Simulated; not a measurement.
These are the eigenvalues of the occupied orbitals of an atom or ion with whole-number occupations (eV). Calculated with a radial shooting solver on a logarithmic mesh with Libxc functionals: non-relativistic Kohn-Sham, LDA (Slater exchange, Perdew-Wang correlation), spin-unpolarised, spherical densities, point nucleus.

| orbital | eigenvalue |
|---|---|
| 1s | -128527.1 |
| 2s | -24085.81 |
| 2p | -23447.23 |
| 3s | -7403.413 |
| 3p | -7083.104 |
| 3d | -6484.438 |
| 4s | -3015.217 |
| 4p | -2860.617 |
| 4d | -2571.553 |
| 4f | -2169.959 |

Which element is it, and in what charge state? The configuration may be excited.

Answer. Z = 103, lawrencium, charge +43: Lr43+ in [Kr] 4d10 4f14. The list shows which subshells hold electrons but not how many an open one holds; the 1s level, -4723.3 hartree, gives Z - s = 97.2 by -(Z - s)^2/2, which with screening narrows Z to a few neighbours, and the depths of the outer levels then fix element, charge and occupations together.

Run time: the run behind this took 0.08 s (wall time) on one thread (processor not recorded).
